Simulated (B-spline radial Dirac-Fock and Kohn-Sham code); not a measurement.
**Binding energies of Bh in different valence configurations**

Calculated with a B-spline atomic structure program, using Dirac-Fock energy differences between relaxed states, corrected for Breit and QED terms. Correlation and solid-state effects are left out.

Reference: the tabulated ground configuration [Rn] 5f14 6d5 7s2, with 2s 33783.9 eV, 3p3/2 6534.4 eV, 4d3/2 1395.7 eV, 4d5/2 1300.6 eV, 5f7/2 39.69 eV, 6p1/2 72.89 eV, Kα1 144385.9 eV, Kβ1 162307.6 eV, Lα1 19013.6 eV, Lβ2 23155.4 eV.

Shifts from the reference in eV.

```
        configuration  average energy     2s  3p3/2  4d3/2  4d5/2  5f7/2  6p1/2    Kα1    Kβ1    Lα1    Lβ2
[Rn] 5f14 6d5 7s1 7p1           +4.80  +1.92  +1.96  +1.97  +1.97  +1.96  +1.98  +0.01   0.00  -0.01  -0.01
    [Rn] 5f14 6d6 7s1           +2.69  -1.89  -1.84  -1.81  -1.81  -1.81  -1.54  +0.11  +0.09  -0.03  -0.05
[Rn] 5f14 6d4 7s2 7p1           +2.78  +3.93  +3.91  +3.87  +3.88  +3.84  +3.56  -0.12  -0.10  +0.03  +0.05
        [Rn] 5f14 6d7           +6.28  -3.52  -3.44  -3.39  -3.39  -3.40  -2.88  +0.26  +0.21  -0.05  -0.10
```
